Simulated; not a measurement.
Q: These are the eigenvalues of the occupied orbitals of an atom or ion with whole-number occupations (hartree). Method: scalar-relativistic Kohn-Sham, r2SCAN, spin-polarised, spherical densities, finite nucleus; meta-GGA in the generalised Kohn-Sham scheme; Fermi nuclear charge, rms radius of each element as measured or else 0.836 A^(1/3) + 0.57 fm; computed with a radial shooting solver on a logarithmic mesh with Libxc functionals.

1s down: -4154.471
1s up: -4154.471
2s down: -775.8399
2s up: -775.8398
2p down: -647.4165
2p up: -647.4164
3s up: -196.5523
3s down: -196.5473
3p up: -160.6646
3p down: -160.6594
3d up: -128.8404
3d down: -128.8365
4s up: -50.89696
4s down: -50.89442
4p up: -39.12325
4p down: -39.12148
4d up: -27.00367
4d down: -27.00156
4f up: -14.11458
4f down: -14.11025
5s up: -12.15314
5s down: -12.13803
5p up: -8.54679
5p down: -8.52490
5d up: -4.64828
5d down: -4.61893
6s up: -2.80781
6s down: -2.78062
6p up: -1.88669
6p down: -1.86581
5f up: -1.16184
6f up: -0.40791

Which element is it, and in what charge state? The configuration may be excited. Open shells, if any, are filled with parallel spins first.

A: Z = 91, protactinium, charge +3: Pa3+ in [Rn] 5f1 6f1. The list shows which subshells hold electrons but not how many an open one holds; the 1s level, -4154.5 hartree, gives Z - s = 91.2 by -(Z - s)^2/2, which with screening and relativity narrows Z to a few neighbours, and the depths of the outer levels then fix element, charge and occupations together.

Time and hardware: the calculation behind this took 0.21 s of wall time on one thread (processor not recorded).
